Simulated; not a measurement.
Problem. All-electron atom: Rn in [Rn]. All-electron calculation, non-relativistic Kohn-Sham, PBE, spin-polarised, spherical densities, point nucleus; relativity is left out, which matters for an element this heavy. Program: a radial shooting solver on a logarithmic mesh with Libxc functionals. Some entries of the table are withheld. Estimate them.

orbital  occ.  eigenvalue (eV)  r(max) (bohr)  <1/r> (bohr^-1)
1s          2        -87261.82        0.01168            85.45
2s          2        -14880.48        0.06331            20.19
2p          6        -14358.12        0.04904            20.24
3s          2        -3630.754         0.1720            7.896
3p          6        -3379.392         0.1614            7.856
3d         10        -2910.079         0.1262            7.798
4s          2              (1)         0.3788            3.518
4p          6        -738.3908         0.3764            3.437
4d         10        -529.4085         0.3656            3.272
4f         14        -243.2825         0.3168            2.996
5s          2        -160.3637         0.8041            1.560
5p          6        -119.9797         0.8375            1.463
5d         10         -51.9130         0.9306            1.233
6s          2              (2)          1.860           0.6051
6p          6          -7.8302          2.132           0.5017

Solution. 
(1) 4s eigenvalue (eV): -851.0945
(2) 6s eigenvalue (eV): -16.8259

The calculation behind this took 0.42 s of wall time on one thread (processor not recorded).
